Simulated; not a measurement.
Reactions of `[OH][In]([SH])[Br]`.

Computed with an electronic-structure code on PBE0-D4/def2-TZVP structures; ΔE is electronic, products minus reactants. CCSD(T)/CBS is the MP2 limit (def2-TZVPP, def2-QZVPP) plus CCSD(T) − MP2 in def2-TZVPP, frozen cores. This one scheme is used for every species. Double bonds are as drawn, so ΔE can hold a change between cis and trans. DFT in def2-TZVPP. def2 core potentials past Kr. For Br, In outer-core shells are correlated without core-valence functions, which leaves a few kJ/mol of doubt a bond. Scalar relativity is left out up to krypton. Each species was taken in one conformer, which may not be the lowest.

```tsv
reaction	CCSD/CBS(def2) (kJ/mol)	ωB97M-V (kJ/mol)	HF/CBS(def2) (kJ/mol)	r2SCAN-D4 (kJ/mol)	CCSD(T)/CBS(def2) (kJ/mol)
`[OH][In]([SH])[Br]` + `CO[SiH]([SiH3])Cl` → `[OH][In]([Cl])[Br]` + `CO[SiH]([SiH3])S`	21	21	19	19	21
`[OH][In]([SH])[Br]` + `C[SiH2]NCO` → `[CH3][In]([OH])[Br]` + `OCN[SiH2]S`	23	22	39	22	21
`[OH][In]([SH])[Br]` + `BN` → `[NH2][In]([SH])[Br]` + `BO`	17	20	15	23	18
`[OH][In]([SH])[Br]` + `[OH][InH][Cl]` → `[OH][InH][SH]` + `[OH][In]([Cl])[Br]`	14	15	14	15	14
`[OH][In]([SH])[Br]` + `C/C=[CH]/[AlH2]` → `[CH3][In]([SH])[Br]` + `O/C=[CH]\[AlH2]`	49	36	52	32	47
`[OH][In]([SH])[Br]` + ethane → `C[CH2][In]([OH])[SH]` + HBr	157	157	190	159	153
`[OH][In]([SH])[Br]` + `NC1=COC1` → `[NH2][In]([OH])[SH]` + `BrC1=COC1`	128	131	157	133	122
`[OH][In]([SH])[Br]` + `C=CCC(C)C` → `C[CH](C)[In]([OH])[SH]` + `C=CCBr`	177	179	204	174	172
`[OH][In]([SH])[Br]` + `OB(Cl)O[SiH3]` → `[OH][In]([SH])[Cl]` + `OB(Br)O[SiH3]`	27	26	34	26	25
`[OH][In]([SH])[Br]` + `O[SiH2]OCF` → `[OH][In]([OH])[SH]` + `FCO[SiH2]Br`	116	117	141	115	112
```

Largest T1 diagnostic: 0.016, for `[OH][In]([OH])[SH]`.

Wall-clock times of runs on species here (2 to 18 atoms): PBE0-D4/def2-TZVPP single point (30 runs), 0.5 to 14 s each on 2 to 4 threads, plus one NVIDIA H100 GPU for 3 of the runs; PBE0-D4/def2-TZVP vibrational analysis (20 runs), 3.5 s to 10 min each on 2 to 4 threads, plus one NVIDIA H100 GPU for 2 of the runs. They ran on various AMD EPYC, Arm Neoverse and Intel Xeon processors (where recorded). Some hosts and some GPUs were shared with other jobs. The program was a development build.
